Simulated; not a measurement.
System: TlI (charge 0, singlet). SMILES: [I][Tl]

Atoms: Tl1, I2. Bonds: Tl1-I2.

Optimised bond lengths (Å) and angles (degrees) at several levels: HF/def2-TZVP with the program; r2SCAN/def2-TZVP with the program; B3LYP-D3(BJ)/def2-TZVP with the program.

| coordinate | HF/def2-TZVP | r2SCAN/def2-TZVP | B3LYP-D3(BJ)/def2-TZVP |
|---|---|---|---|
| Tl1-I2 | 2.900 | 2.842 | 2.876 |
